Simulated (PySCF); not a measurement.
Electron correlation in C (carbon, neutral)

[He] 2s2 2p1 3d1, one real determinant (an excited configuration). Calculation: PySCF 2.14, in aug-cc-pCVTZ-DK with one added diffuse shell each of s, p, d, f type (8s7p5d3f, 75 functions); scalar relativity by spin-free X2C-1e. Frozen: nothing; 6 electrons correlated.

| level | correlation energy (mhartree) |
| --- | --- |
| CCSD | -119.98 |
| (T) | -10.86 |
| CCSD(T) | -130.84 |

Diagnostics: T1 = 0.027, D1 = 0.0892, largest double amplitude 0.336.

The real determinant used has ⟨L²⟩ near 8 against 12 for a pure F term, so it mixes terms. The outer electron is Rydberg-like, and this basis confines it to a smaller radius and binds it less than a complete one would. A double-excitation amplitude exceeds 0.15, a sign of near-degeneracy.

Cost of the coupled-cluster step: about 19 core-seconds, for 6 correlated electrons.

The reference is one real determinant that mixes LS terms of this configuration.
